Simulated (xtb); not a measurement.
xtb input:

```bash
xtb mol.xyz --gfn 1 --sp --chrg -1 --uhf 1
```
mol.xyz:
```
3

C      0.05376432    -0.05495473     0.69375621
F      0.56897243     0.96305033    -0.20189947
F     -0.60481531    -0.92641384    -0.26060467
```

Problem. Predict the final energy.

Solution. -12.45740 Eh (GFN1-xTB).
